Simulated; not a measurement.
A nudged elastic band was laid between two geometries of AsH$_{6}$NSi (9 atoms, charge 0, multiplicity 1).

Level of theory: RKS B3LYP-D4/def2-SVP.

```json
{
 "movable images": "7",
 "climbing image": "yes",
 "spring": "5.0 eV/Å²",
 "optimiser": "quadratic models (default)",
 "start path": "through a guess of the saddle point",
 "force threshold": "0.05 eV/Å",
 "iteration limit": "47",
 "end points": "relaxed"
}
```

Initial state:

```xyz
9
Properties=species:S:1:pos:R:3
N -1.102 0.703 -1.139
As 0.758 0.469 -0.986
Si 0.565 -1.066 0.831
H -1.324 1.250 -1.970
H -1.535 1.158 -0.336
H 1.150 1.635 -0.049
H 1.894 -1.240 1.490
H 0.104 -2.380 0.300
H -0.421 -0.577 1.842
```

Final state:

```xyz
9
Properties=species:S:1:pos:R:3
N -0.967 1.142 -1.153
As 0.826 0.609 -0.955
Si 0.553 -1.018 0.790
H -1.413 0.595 -1.888
H -1.534 1.060 -0.310
H 1.206 1.708 0.041
H 1.850 -1.371 1.442
H -0.034 -2.251 0.185
H -0.399 -0.521 1.831
```

Question: What changes between the two ends?

Answer: No bond is made or broken. The height of N1 over the plane of its neighbours goes from -0.37 to 0.37 Å.

Question: Give the energies along the band, and the barrier.

Answer: The run converged. The highest image is number 6 of 0 to 8, 2.1 kcal/mol above the first end and 1.7 kcal/mol above the last; the last end lies 0.4 kcal/mol above the first. A vibrational analysis at the climbing image gives one clearly imaginary mode, 466i cm⁻¹: a first-order saddle point.

```
image  path coordinate (Å)  energy (kcal/mol)  height of N1 over the plane of its neighbours (Å)
    0                 0.00                0.0                                              -0.37
    1                 0.09                0.0                                              -0.37
    2                 0.18                0.1                                              -0.34
    3                 0.28                0.5                                              -0.27
    4                 0.37                1.2                                              -0.18
    5                 0.46                1.8                                              -0.08
    6                 0.55                2.1                                               0.02
    7                 0.85                0.6                                               0.32
    8                 1.14                0.4                                               0.37
```

Question: What is the geometry of the highest image?

Answer: 
```xyz
9
Properties=species:S:1:pos:R:3:forces:R:3
N -0.998 0.923 -1.121 0.01 0.00 0.01
As 0.788 0.516 -0.970 0.00 0.00 0.00
Si 0.568 -1.036 0.837 0.00 0.00 0.00
H -1.419 0.951 -2.039 0.00 0.00 0.00
H -1.626 1.079 -0.343 -0.01 0.00 0.00
H 1.245 1.652 -0.033 0.00 0.00 0.00
H 1.890 -1.303 1.481 0.00 0.00 0.00
H 0.019 -2.315 0.300 0.00 0.00 0.00
H -0.379 -0.514 1.870 0.00 0.00 0.00
```

Question: What are the harmonic wavenumbers there?

Answer: 466i, 140, 145, 277, 345, 467, 538, 679, 716, 795, 891, 917, 942, 954, 1520, 2093, 2195, 2208, 2221, 3592, 3722 cm⁻¹.

Time of the run: 11 min on 1 thread of Arm Neoverse V2, with other jobs on the host, peak memory 0.23 GiB.
